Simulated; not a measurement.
Reaction (substitution at a C–S bond): `C[S][SbH][CH3]` + `S=CS` → `CSC=S` + `[CH3][SbH][SH]`

Calculated with an electronic-structure code (gas phase, PBE0-D4/def2-TZVP geometries, no zero-point term in ΔE). CCSD(T)/CBS is the MP2 limit (def2-TZVPP, def2-QZVPP) plus CCSD(T) − MP2 in def2-TZVPP, frozen cores. Functionals use def2-TZVPP. B3LYP here is the variant with VWN-RPA as its local correlation; programs differ in this. Elements past krypton have def2 core potentials. For Sb outer-core shells are correlated without core-valence functions, which leaves a few kJ/mol of doubt a bond. Each species was taken in one conformer, which may not be the lowest.

```
        level  ΔE (kcal/mol)
      PBE0-D4           -2.6
        B3LYP           -2.9
HF/def2-TZVPP           -2.9
HF/def2-QZVPP           -3.0
```

(1) What does CCSD(T)/CBS give? (An estimate is asked.)

Largest T1 diagnostic among the species: 0.018.

Results:

(1) Computed: -2.2 kcal/mol. The listed levels differ from it by -0.4, -0.7, -0.7, -0.8 kcal/mol.

In def2-TZVPP, CCSD(T) changes the Hartree–Fock value by +0.8 kcal/mol (the triples alone add +0.1 kcal/mol) and MP2 changes it by +1.0 kcal/mol.

CCSD(T)/CBS has its own doubt, a few kJ/mol and more with outer-core shells, so smaller differences from it don't rank the levels.

Wall-clock times of runs on species here (5 to 11 atoms): PBE0-D4/def2-TZVPP single point (4 runs), 1.6 to 3.5 s each on 2 to 4 threads; PBE0-D4/def2-TZVP vibrational analysis (3 runs), 35 s to 2.2 min each on 2 threads. They ran on AMD EPYC 7B13 or Arm Neoverse V1. The hosts were shared with other jobs. The program was a development build.
